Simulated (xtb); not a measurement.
BaF₂, charge +1, doublet, geometry from GFN2-xTB (such geometries of metal compounds can be far from the true shape) (a state made from the parent by changing its charge; the spin is typed, not shown lowest).

xtb was given this input:
```
$ xtb mol.xyz --gfn 2 --chrg 1 --uhf 1 --alpb water --json

# file mol.xyz
3

Ba     0.24590842     0.26552386     0.24588166
F     -0.97404066     0.32198531    -1.79572217
F     -0.55605617    -1.97413376     0.26579181
```

Problem. What does this run give for the partial charges in atom order, total energy?

Solution. 
```
Quantity                                            Value
-----------------------------  --------------------------
partial charges in atom order  Ba1 0.90, F2 0.05, F3 0.05
total energy                                   -9.5128 Eh
```
